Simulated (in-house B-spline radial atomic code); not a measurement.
## Neutral tennessine: [Rn] (5f5/2)5 (5f7/2)8 6d10 7s2 (7p1/2)2 (7p3/2)3 (11d5/2)1 (an excited or competing configuration)

Level of theory: Dirac-Hartree-Fock, average of the jj configuration, Fermi nucleus of rms radius 6.1289 fm; calculated with a B-spline radial code for spherical atoms.

Z_r = [3n² - l(l+1)]/(2<r>); Z_e = n√(-2ε); the last column is Slater's effective charge. Values are occupation-weighted means over j. An effective charge above Z reflects the relativistic contraction of the inner shells.

| shell | electrons | ε (eV) | <r> (bohr) | Z_r | Z_e | Slater |
| --- | --- | --- | --- | --- | --- | --- |
| 1s | 2 | -217380 | 0.008987 | 166.90 | 126.40 | 116.70 |
| 2s | 2 | -45455 | 0.0368 | 163.06 | 115.60 | 112.85 |
| 2p | 6 | -35070 | 0.03762 | 132.92 | 101.54 | 112.85 |
| 3s | 2 | -12454 | 0.09838 | 137.23 | 90.77 | 105.75 |
| 3p | 6 | -9630.8 | 0.1074 | 116.40 | 79.82 | 105.75 |
| 3d | 10 | -7304.1 | 0.1027 | 102.28 | 69.51 | 95.85 |
| 4s | 2 | -3726 | 0.2114 | 113.55 | 66.19 | 89.25 |
| 4p | 6 | -2788.8 | 0.2364 | 97.29 | 57.27 | 89.25 |
| 4d | 10 | -1939.7 | 0.2495 | 84.17 | 47.76 | 77.85 |
| 4f | 14 | -1301 | 0.2363 | 76.18 | 39.11 | 66.45 |
| 5s | 2 | -1059.9 | 0.4168 | 89.97 | 44.13 | 59.35 |
| 5p | 6 | -737 | 0.4778 | 76.40 | 36.80 | 59.35 |
| 5d | 10 | -426.24 | 0.5438 | 63.45 | 27.99 | 45.85 |
| 6s | 2 | -245.79 | 0.8252 | 65.44 | 25.50 | 28.20 |
| 5f | 13 | -176.19 | 0.6228 | 50.58 | 17.99 | 34.80 |
| 6p | 6 | -145.65 | 1.002 | 52.88 | 19.63 | 28.20 |
| 6d | 10 | -51.02 | 1.317 | 38.74 | 11.62 | 14.85 |
| 7s | 2 | -41.58 | 1.841 | 39.93 | 12.24 | 8.60 |
| 7p | 5 | -19.757 | 2.502 | 28.97 | 8.44 | 8.60 |
| 11d | 1 | -0.29116 | 67.06 | 2.66 | 1.61 | 1.00 |

The least bound orbital is 11d5/2 at -0.2912 eV, and it is also the most diffuse (<r> = 67.06 bohr). The part-filled 5f shell lies below the filled 7s shell in orbital energy.

Cost: the calculation behind this took 9.2 s of wall time on one thread (processor not recorded).
